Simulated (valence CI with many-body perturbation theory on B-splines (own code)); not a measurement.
## Energy levels of No³⁰⁺

Method: relativistic CI+MBPT: four valence electrons over a frozen Dirac-Fock core [Xe] 4f14, radial functions for each j: 7 s, 7 p, 8 d, 6 f, 4 g, 1 h, with the one-electron correlation potential Σ1 (screened to all orders), the two-electron term Σ2, the three-electron term Σ3, Breit, model QED; selected single and double excitations, second order for the rest, scaled by the run's own slope (own B-spline code, finite nucleus).

The last digits are not significant, and no measured levels were compared; by estimate large intervals hold to a few tenths of a per cent, small ones and those within an open d or f shell to about a per cent. Only levels of the ground parity were solved; by the run's estimate the other parity begins above the list, which can be wrong where configurations are misplaced.

Levels 1 to 31 of 31, with energies above the lowest level, (5d3/2^4) J=0. "Leading %" is the weight of the configuration and term that name the level; weights of strongly mixed levels are sums over their largest components and can fall short, so below about 35 % the name and the second component can differ from the true leading terms, or belong to a minority configuration. In the jj column 3d3/2^4 stands for four electrons in 3d with j = 3/2. Lifetimes count E1, E2, E3, M1 and M2 decay at the calculated energies, and are blank where another channel may lead or the interval is too uncertain; long ones can be off by a factor of two.

```csv
No.,Configuration,Term,J,E (cm⁻¹),Leading %,Lifetime,Leading jj,Second component
1,5d4,3P,0,0,60,,5d3/2^4 (99 %),25 % 5d4 5D
2,5d4,5D,1,154130,57,11.2 μs,5d3/2^3 5d5/2 (99 %),43 % 5d4 3P
3,5d4,3F,4,182870,28,,5d3/2^3 5d5/2 (99 %),24 % 5d4 1G
4,5d4,5D,2,187370,31,1.32 ms,5d3/2^3 5d5/2 (96 %),19 % 5d4 3D
5,5d4,3F,3,194330,31,65.6 ms,5d3/2^3 5d5/2 (97 %),20 % 5d4 3G
6,5d4,5D,0,328380,67,4.66 μs,5d3/2^2 5d5/2^2 (98 %),23 % 5d4 1S
7,5d4,5D,2,328510,56,6.47 μs,5d3/2^2 5d5/2^2 (97 %),13 % 5d4 1D
8,5d4,3H,4,336520,40,11.0 μs,5d3/2^2 5d5/2^2 (99 %),34 % 5d4 5D
9,5d4,5D,3,338610,49,11.1 μs,5d3/2^2 5d5/2^2 (96 %),30 % 5d4 3G
10,5d4,3H,5,349430,66,22.0 μs,5d3/2^2 5d5/2^2 (100 %),34 % 5d4 3G
11,5d4,3D,1,357620,43,11.5 μs,5d3/2^2 5d5/2^2 (98 %),39 % 5d4 3P
12,5d4,1I,6,358010,54,17.9 ms,5d3/2^2 5d5/2^2 (99 %),46 % 5d4 3H
13,5d4,3F,3,364910,45,16.7 μs,5d3/2^2 5d5/2^2 (98 %),22 % 5d4 3D
14,5d4,3G,4,368240,53,52.0 μs,5d3/2^2 5d5/2^2 (99 %),40 % 5d4 1G
15,5d4,3F,2,370170,34,35.2 μs,5d3/2^2 5d5/2^2 (98 %),29 % 5d4 3P
16,5d4,3F,2,397360,52,9.14 μs,5d3/2^2 5d5/2^2 (98 %),28 % 5d4 3P
17,5d4,3F,4,407310,65,,5d3/2^2 5d5/2^2 (98 %),29 % 5d4 1G
18,5d4,1D,2,433500,46,130 μs,5d3/2^2 5d5/2^2 (96 %),27 % 5d4 3P
19,5d4,3P,0,468370,50,26.5 μs,5d3/2^2 5d5/2^2 (91 %),49 % 5d4 1S
20,5d4,5D,4,511420,40,5.21 μs,5d3/2 5d5/2^3 (97 %),23 % 5d4 3H
21,5d4,3F,3,513220,41,4.66 μs,5d3/2 5d5/2^3 (98 %),33 % 5d4 5D
22,5d4,3D,1,523860,47,3.77 μs,5d3/2 5d5/2^3 (98 %),29 % 5d4 3P
23,5d4,3G,5,528860,66,9.35 μs,5d3/2 5d5/2^3 (100 %),34 % 5d4 3H
24,5d4,3H,6,531680,54,11.1 μs,5d3/2 5d5/2^3 (99 %),46 % 5d4 1I
25,5d4,3F,2,544250,45,5.92 μs,5d3/2 5d5/2^3 (97 %),37 % 5d4 3P
26,5d4,3D,3,549150,36,7.86 μs,5d3/2 5d5/2^3 (99 %),30 % 5d4 1F
27,5d4,1S,0,564270,72,10.0 μs,5d3/2 5d5/2^3 (89 %),23 % 5d4 3P
28,5d4,3P,1,577950,87,6.58 μs,5d3/2 5d5/2^3 (99 %),9 % 5d4 3D
29,5d4,3F,3,579400,63,9.23 μs,5d3/2 5d5/2^3 (99 %),33 % 5d4 1F
30,5d4,1G,4,582530,63,8.28 μs,5d3/2 5d5/2^3 (98 %),24 % 5d4 3F
31,5d4,1D,2,588330,57,9.07 μs,5d3/2 5d5/2^3 (94 %),27 % 5d4 3P
```

The ionisation energy to 5d3 4F_3/2 of the next ion comes out as 935.43 eV (NIST: 934 ± 4 eV (theoretical)). All 31 levels together are meant to be complete up to 611870 cm⁻¹.

The run behind this needed 67 s of wall time on one thread of Intel Xeon Platinum 8488C (Sapphire Rapids). The host was shared with other jobs, which can slow a run.
